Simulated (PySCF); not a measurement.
# Two-component Hartree-Fock for Cf⁸⁶⁺ (californium, charge +86)

Start: [Ne] 3s2. Calculated with PySCF 2.14 in an uncontracted even-tempered set (17 s from 38 bohr⁻², ratio 2.4; 15 p from 50 bohr⁻², ratio 2.4; 4 d from 160 bohr⁻², ratio 2.6; 4 f from 240 bohr⁻², ratio 2.6): generalised Hartree-Fock with the X2C-1e Hamiltonian and a Gaussian nucleus; one run each with spin-orbit coupling (SO) switched off, then screened by Boettger's factors.

| spinor shell | electrons | ε, spin-free (eV) | ε, screened SO (eV) | weight of nominal j (screened SO) | rms radius, screened SO (bohr) |
| --- | --- | --- | --- | --- | --- |
| 1s1/2 | 2 | -144912.8 | -144824.8 | 1.000 | 0.0138 |
| 2s1/2 | 2 | -34788.0 | -34765.7 | 1.000 | 0.0553 |
| 2p1/2 | 2 | -29919.4 | -33968.4 | 1.000 | 0.0460 |
| 2p3/2 | 4 | -29919.4 | -28570.0 | 1.000 | 0.0559 |
| 3s1/2 | 2 | -14106.9 | -14102.9 | 1.000 | 0.134 |

```tsv
quantity	spin-free	screened SO
E (hartree)	-22031.21091	-22133.63120
M_J	0	0
⟨J²⟩	0.000	0.000
⟨L²⟩	0.000	0.133
⟨S²⟩	0.000	0.133
```

Breit and QED terms are absent; they matter most for the inner s and p1/2 levels.

Densities and radii are taken from the X2C orbitals without a picture-change correction, which distorts them close to the nucleus.

Without spin-orbit coupling the j labels of p, d and f shells carry no meaning; the spin-free column gives the mean over the occupied spinors of each nl shell.
